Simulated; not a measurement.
Nudged elastic band run: Zr$_{4}$Se$_{9}$

Input:

```yaml
crystal:
  lattice:
    - [7.6, 0.0, 0.0]
    - [-3.8, 6.581793, 0.0]
    - [0.0, 0.0, 14.9]
  atoms:
    - { symbol: Zr, position: [-0.00011655, 0.00942335, 0.14746732] }
    - { symbol: Se, position: [0.29903796, 0.19870505, 0.28002581] }
    - { symbol: Se, position: [0.17873292, 0.34343761, 0.04847212] }
    - { symbol: Zr, position: [0.01750642, 0.52159417, 0.15539935] }
    - { symbol: Se, position: [0.33397871, 0.65487577, 0.26927336] }
    - { symbol: Se, position: [0.20816507, 0.86387711, 0.06285782] }
    - { symbol: Zr, position: [0.51390745, 0.02608195, 0.19318839] }
    - { symbol: Se, position: [0.8932725, 0.19818335, 0.26658409] }
    - { symbol: Se, position: [0.66594036, 0.32666703, 0.06407041] }
    - { symbol: Zr, position: [0.52373245, 0.53090364, 0.15497213] }
    - { symbol: Se, position: [0.83932074, 0.67474858, 0.2629693] }
    - { symbol: Se, position: [0.66041352, 0.85776428, 0.05798237] }
    - { symbol: Se, position: [0.50976505, 0.11464901, 0.36358323] }
basis:
  ecutwfc: 420.0
kpoints:
  mp_grid: { grid: [2, 2, 1] }
hamiltonian:
  xc: pbe
scf:
  occupations: { method: gaussian, width: 0.02 }
  lower_state_search: "off"
neb:
  images: 3
  f_tol: 0.03
  initial_path: idpp
  max_iterations: 80
  final_atoms:
    - { symbol: Zr, position: [0.01390745, 0.02608195, 0.19318839] }
    - { symbol: Se, position: [0.3932725, 0.19818335, 0.26658409] }
    - { symbol: Se, position: [0.16594036, 0.32666703, 0.06407041] }
    - { symbol: Zr, position: [0.02373245, 0.53090364, 0.15497213] }
    - { symbol: Se, position: [0.33932074, 0.67474858, 0.2629693] }
    - { symbol: Se, position: [0.16041352, 0.85776428, 0.05798237] }
    - { symbol: Zr, position: [0.49988345, 0.00942335, 0.14746732] }
    - { symbol: Se, position: [0.79903796, 0.19870505, 0.28002581] }
    - { symbol: Se, position: [0.67873292, 0.34343761, 0.04847212] }
    - { symbol: Zr, position: [0.51750642, 0.52159417, 0.15539935] }
    - { symbol: Se, position: [0.83397871, 0.65487577, 0.26927336] }
    - { symbol: Se, position: [0.70816507, 0.86387711, 0.06285782] }
    - { symbol: Se, position: [1.00976505, 0.11464901, 0.36358323] }
  order_check: true
```

Launched with:

```bash
$ dft run input.yaml --threads 2 --pin off --max-ram 5120MiB --backend cpu --events-out ev --progress --plain --runs-dir out
```

Output, in part (warnings, iteration lines):

```
NEB end point (image 0): max|allowed force component| = 2.142e-2 eV/Å (the criterion of neb.relax_end_points is 1.000e-2)
NEB end point (image 4): max|allowed force component| = 2.142e-2 eV/Å (the criterion of neb.relax_end_points is 1.000e-2)
NEB iter   1: max|band force component| = 2.818e0 eV/Å  barrier→ = 1.2410 eV  barrier← = 1.2410 eV  Δτ_max = 0.2000 Å  (54 SCF iters)
NEB iter   2: max|band force component| = 1.137e0 eV/Å  barrier→ = 0.7805 eV  barrier← = 0.7805 eV  Δτ_max = 0.2000 Å  (30 SCF iters)
NEB iter   3: max|band force component| = 1.096e0 eV/Å  barrier→ = 0.6117 eV  barrier← = 0.6117 eV  Δτ_max = 0.0994 Å  (30 SCF iters)
NEB iter   4: max|band force component| = 2.957e-1 eV/Å  barrier→ = 0.5848 eV  barrier← = 0.5848 eV  CI = image 2  Δτ_max = 0.1892 Å  (27 SCF iters)
NEB iter   5: max|band force component| = 1.502e-1 eV/Å  barrier→ = 0.5817 eV  barrier← = 0.5817 eV  CI = image 2  Δτ_max = 0.1823 Å  (26 SCF iters)
NEB iter   6: max|band force component| = 1.027e-1 eV/Å  barrier→ = 0.5733 eV  barrier← = 0.5733 eV  CI = image 2  Δτ_max = 0.1407 Å  (26 SCF iters)
NEB iter   7: max|band force component| = 7.409e-2 eV/Å  barrier→ = 0.5703 eV  barrier← = 0.5703 eV  CI = image 2  Δτ_max = 0.0402 Å  (25 SCF iters)
NEB iter   8: max|band force component| = 7.402e-2 eV/Å  barrier→ = 0.5691 eV  barrier← = 0.5691 eV  CI = image 2  Δτ_max = 0.0201 Å  (23 SCF iters)
NEB iter   9: max|band force component| = 5.285e-2 eV/Å  barrier→ = 0.5691 eV  barrier← = 0.5691 eV  CI = image 2  Δτ_max = 0.0183 Å  (20 SCF iters)
NEB iter  10: max|band force component| = 2.484e-2 eV/Å  barrier→ = 0.5685 eV  barrier← = 0.5685 eV  CI = image 2  CI's point: of a kind that is not told: the force calls were inconclusive, a negative curvature could not be distinguished from the path's own, the only one lies far off the path, or fixed occupations may fill a level only in part  Δτ_max = 0.0000 Å  (537 SCF iters)
```

The forces met the threshold. By the program's own check the climbing image is of a kind that is not told: the force calls were inconclusive, a negative curvature could not be distinguished from the path's own, the only one lies far off the path, or fixed occupations may fill a level only in part (lowest curvatures found: -0.10 and 0.29 eV/Å²). Limits of this set-up: coarse k mesh, slab without dipole correction, a typed lattice constant that wasn't relaxed here.

Final band (atoms are numbered from 1 in the order of the input):

```csv
image,path coordinate (Å),energy (eV),Se2–Se13 (Å),Zr7–Se13 (Å),Zr1–Se13 (Å)
0,0.00,0.00,2.36,2.63,4.79
1,1.24,0.05,3.36,2.78,4.57
2,2.48,0.57,4.07,4.13,4.52
3,3.63,0.48,3.86,4.47,3.44
4,4.78,0.00,3.02,4.79,2.63
```

Time of the run: 8.2 min on 2 threads of AMD EPYC 9R14 (Zen 4), with other jobs on the host, peak memory 2.3 GiB.
